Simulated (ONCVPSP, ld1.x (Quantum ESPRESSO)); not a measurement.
## Potentials for neptunium (Np) compared

Generated with ld1.x 7.5 (TM, RRKJ, ultrasoft, PAW), atompaw 4.2 or ONCVPSP 4.0.1. The cutoff is in Ry: for ld1.x and atompaw files where the sum of valence levels is converged to 10 mRy in a Bessel basis, for ONCV files where the hardest occupied wave has 1 mHa per electron of residual kinetic energy. The error is the largest all-electron minus pseudo excitation energy over each file’s own test configurations (ionisations up to +4, promotions, holes and added fractions of an electron), all of which were solved. The labels leave out finer settings (local radius, basis sizes, second energies), which also bear on the numbers. Spin-polarised tests are not counted. The rows are a selection from randomly drawn settings: files with unsolved tests, undetermined cutoffs or missed reference levels are left out.

A true bound ghost makes a file unfit for plane-wave use even where its test errors are small: the radial tests pick states by their node count and pass the ghost by.

```csv
potential,cutoff (Ry),largest error (meV),bound ghosts
"ONCV, PW91, scalar-relativistic, rc 2.40/2.65/1.30/1.95 (spdf), local smoothed, core correction yes, reference 5d10 5f3 6s2 6p6 6d2 7s2, qcut 5/4.1/12/10.3, projectors 2/2/2/2",96,+45,"s, p"
"ONCV, LDA (Perdew-Wang 92), fully relativistic, rc 2.70/2.15/3.85/1.95 (spdf), local smoothed, core correction yes, reference 5f3.5 6s2 6p6 6d1.5 7s2, qcut 3.7/5.5/4.6/8.7, projectors 2/2/2/2",62,+30,s
"TM, PW91, scalar-relativistic, rc 1.76/2.70/2.25/1.60 (spdf), local s, core correction yes, reference 5f4 6s2 6p6 6d1 7s0 7p0",100,+494,none
"ONCV, PBE, scalar-relativistic, rc 2.10/3.30/3.50/1.90 (spdf), local f, core correction no, reference 5f4 6s2 6p6 6d1 7s1.5 7p0.5, qcut 4.8/4.2/3.6/10.5, projectors 2/2/2/0",76,+122,"s, p"
"ONCV, BLYP, fully relativistic, rc 2.25/2.80/4.00/1.30 (spdf), local smoothed, core correction no, reference 5f3 6s2 6p6 6d2 7s2, qcut 6.7/3.8/4.1/9.9, projectors 2/2/2/2",98,-68,none
```

Question: Fill in the row for Np: ONCV, PBE, scalar-relativistic, rc 2.25/2.25/2.65/1.65 (spdf), local f, core correction yes, reference 5f3.5 6s2 6p6 6d1.5 7s2, qcut 6/5.8/4.1/9.8, projectors 2/2/1/0.

Answer: cutoff 78 Ry, largest error -94 meV, bound ghosts: s.

Question: Fill in the row for Np: ONCV, LDA (Perdew-Wang 92), scalar-relativistic, rc 2.30/3.50/2.85/1.10 (spdf), local f, core correction yes, reference 5f4 6s2 6p6 6d1 7s1.5 7p0.5, qcut 4.6/3.4/3.4/11.7, projectors 2/2/2/0.

Answer: cutoff 123 Ry, largest error -29 meV, bound ghosts: s, p.

Cost: 7 timed runs behind this took 4 to 14 s of wall time each (median 8.2 s), on one thread (processor not recorded).
